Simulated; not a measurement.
Isolated molecules relaxed with PBE0-D4/def2-TZVP; ΔE leaves out vibrations. CCSD(T)/CBS is the MP2 limit (def2-TZVPP, def2-QZVPP) plus CCSD(T) − MP2 in def2-TZVPP, frozen cores. Functionals use def2-TZVPP. Elements past krypton have def2 core potentials. For Sn outer-core shells are correlated without core-valence functions, which leaves a few kJ/mol of doubt a bond. Each species was taken in one conformer, which may not be the lowest.

`N[SiH]([SiH3])[SnH3]` + `N=C=C(O)F` → `OC(F)=C=N[SiH3]` + `N[SiH2][SnH3]`  (cleavage of the Si–Si bond)

```json
{"level": "ωB97X-V", "ΔE (kJ/mol)": "-45.5"}
{"level": "ωB97M-V", "ΔE (kJ/mol)": "-49.4"}
{"level": "B2PLYP", "ΔE (kJ/mol)": "-53.8"}
{"level": "PBE", "ΔE (kJ/mol)": "-29.0"}
{"level": "PBE0", "ΔE (kJ/mol)": "-35.2"}
{"level": "HF/def2-TZVPP", "ΔE (kJ/mol)": "-70.7"}
{"level": "CCSD(T)/def2-TZVPP", "ΔE (kJ/mol)": "-45.3"}
{"level": "SCS-MP2/def2-QZVPP", "ΔE (kJ/mol)": "-59.2"}
```

(1) What does CCSD(T)/CBS give? (Estimate.)

Largest T1 diagnostic among the species: 0.014.

Answers

(1) The program gave: -45.0 kJ/mol. The listed levels differ from it by -0.5, -4.4, -8.8, 16.0, 9.8, -25.7, -0.3, -14.2 kJ/mol.

In def2-TZVPP, CCSD(T) changes the Hartree–Fock value by +25.4 kJ/mol (the triples alone add +3.0 kJ/mol) and MP2 changes it by +14.7 kJ/mol. The D4 term adds +5.1 kJ/mol with B3LYP and +3.0 kJ/mol with PBE0; it sums over pairs of atoms, weighted by their polarisabilities, and B3LYP, whose exchange is more repulsive, gets the larger term. From PBE to PBE0 (25 % exact exchange), in def2-TZVPP and without D4, ΔE moves by −6.2 kJ/mol.

B3LYP here is the variant with VWN-RPA as its local correlation; programs differ in this.

CCSD(T)/CBS has its own doubt, a few kJ/mol and more with outer-core shells, so smaller differences from it don't rank the levels.

Wall-clock times of runs on species here (7 to 13 atoms): PBE0-D4/def2-TZVPP single point (4 runs), 2.3 to 4.3 s each; wB97X-V/def2-TZVPP single point (4 runs), 6 to 13 s each; wB97M-V/def2-TZVPP single point (4 runs), 8 to 20 s each; MP2/def2-QZVPP single point (4 runs), 17 to 30 s each; PBE0-D4/def2-TZVP vibrational analysis (3 runs), 87 s to 3.2 min each; CCSD(T)/def2-TZVPP single point (4 runs), 75 s to 3.2 min each. They ran on 2 to 4 threads of various Arm Neoverse and Intel Xeon processors. The hosts were shared, so the times are rough. The program was a development build.
